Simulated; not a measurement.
Consider the ligand exchange at the Si–N bond: `CN[SiH](C)N` + H₂S → `CN[SiH](C)S` + NH₃.

Isolated molecules relaxed with PBE0-D4/def2-TZVP; ΔE leaves out vibrations. CCSD(T)/CBS is the MP2 limit (def2-TZVPP, def2-QZVPP) plus CCSD(T) − MP2 in def2-TZVPP, frozen cores. This one scheme is used for every species. Each species was taken in one conformer, which may not be the lowest.

```tsv
species	HF/def2-QZVPP energy (Eh)
`CN[SiH](C)N`	-479.56829
H₂S	-398.71944
`CN[SiH](C)S`	-822.06063
NH₃	-56.22439
```

Q: Work out ΔE.

A: ΔE = (-822.06063) + (-56.22439) − (-479.56829) − (-398.71944) = 0.00271 Eh = +0.07 eV. CCSD(T)/CBS gives -0.05 eV.

Largest T1 diagnostic among the species: 0.010.

In def2-TZVPP, CCSD(T) changes the Hartree–Fock value by −0.09 eV (the triples alone add −0.03 eV) and MP2 changes it by −0.12 eV.

Wall-clock times of runs on species here: CCSD(T)/def2-TZVPP single point (4 runs), 0.3 s to 14 min each. They ran on 2 to 4 threads of various AMD EPYC and Arm Neoverse processors (where recorded). Some shared hosts; development build.
